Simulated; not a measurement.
Values are calculated unless marked as measured or tabulated.
Species: Tl4+. Configuration: [Kr] 4d10 4f14 5s2 5p5.75 5d9.25 (fractional occupations, a model configuration). Code: a radial shooting solver on a logarithmic mesh with Libxc functionals. Model: scalar-relativistic Kohn-Sham, LDA (Slater exchange, Perdew-Wang correlation), spin-unpolarised, spherical densities, point nucleus.

Unscreened Slater integrals over Kohn-Sham orbitals (eV).

| integral | value |
|---|---|
| F0(5d,5d) | 18.939 |
| F2(5d,5d) | 9.9604 |
| F4(5d,5d) | 6.6651 |
| F0(5d,5p) | 21.135 |
| F2(5d,5p) | 10.697 |
| G1(5d,5p) | 13.027 |
| G3(5d,5p) | 8.1126 |
| F0(5d,4f) | 24.314 |
| F2(5d,4f) | 5.9226 |
| F4(5d,4f) | 2.7875 |
| G1(5d,4f) | 1.8334 |
| G3(5d,4f) | 1.7948 |
| G5(5d,4f) | 1.4563 |
| F0(5d,5s) | 22.012 |
| G2(5d,5s) | 8.7031 |
| F0(5p,5p) | 24.515 |
| F2(5p,5p) | 13.223 |
| F0(5p,4f) | 30.231 |
| F2(5p,4f) | 9.3805 |
| G2(5p,4f) | 3.3743 |
| G4(5p,4f) | 2.9183 |
| F0(5p,5s) | 26.041 |
| G1(5p,5s) | 17.363 |
| F0(4f,4f) | 53.166 |
| F2(4f,4f) | 26.631 |
| F4(4f,4f) | 17.009 |
| F6(4f,4f) | 12.326 |
| F0(4f,5s) | 33.698 |
| G3(4f,5s) | 4.4153 |
| F0(5s,5s) | 27.995 |

Derived for the open shells (J is the average intra-shell exchange parameter used in DFT+U). 5p: J = F2/5 = 2.645 eV. 5d: Racah B = F2/49 - 5 F4/441 = 0.1277 eV, C = 35 F4/441 = 0.5290 eV, C/B = 4.14, F4/F2 = 0.669, J = (F2 + F4)/14 = 1.188 eV.

The run behind this took 0.12 s (wall time) on one thread (processor not recorded).
